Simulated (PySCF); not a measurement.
## Solvent effects on NMR parameters

Bonds (- single, = double, # triple, : aromatic): O1-B2, B2-O3, B2-C4, C4:C5, C5:C6, C6:C7, C7-F8, C7:C9, C9:C10, C10:C4. O1 carries H11; O3 carries H12; C5 carries H13; C6 carries H14; C9 carries H15; C10 carries H16.

GIAO PBE0/pcSseg-1 in PySCF 2.14.0 with density-fitted response routines on one PBE0-D3(BJ)/def2-SVP conformer, non-relativistic, equivalent nuclei averaged. Solvents enter as an IEF-PCM continuum (benzene with ε = 2.3, water with ε = 78.4) around the gas-phase geometry. Shifts are referred to BF3·OEt2, TMS, CFCl3 computed in the same medium.

In benzene, δ in ppm: B2 26.3, C7 173.4, C5/C10 144.3, C4 131.3, C6/C9 120.0, F8 -107.2, H13/H16 8.22, H14/H15 7.24, H11/H12 3.59. Dipole moment 4.32 D.

Question: How does each δ change in the more polar medium?

Answer: 
| atoms | environment | Δδ, water |
| --- | --- | --- |
| B2 | boron bonded to C, 2 O | +0.3 |
| C7 | aromatic carbon bearing fluorine | +0.5 |
| C5/C10 | aromatic CH | +0.3 |
| C4 | substituted aromatic carbon | +1.5 |
| C6/C9 | aromatic CH | +1.1 |
| F8 | aryl fluorine | -1.0 |
| H13/H16 | hydrogen on an aromatic CH | +0.03 |
| H14/H15 | hydrogen on an aromatic CH | +0.16 |
| H11/H12 | hydrogen on an oxygen bonded to B | +0.84 |

Changes are relative to benzene. The dipole moment becomes 4.71 D in water.

Question: Which nuclei move most (in ppm), and what does the model miss?

Answer: C4 (substituted aromatic carbon, +1.5 ppm) in water. A continuum only polarises the solute; specific hydrogen bonds, the anisotropy of aromatic solvents and changes of geometry or conformer are outside it.

Of two timed runs behind this (PBE0/pcSseg-1 NMR shielding; inputs of 16 atoms), the shorter needed 23 s of wall time and the longer 25 s, on one thread of Arm Neoverse V2. The hosts were shared, so the times are rough.
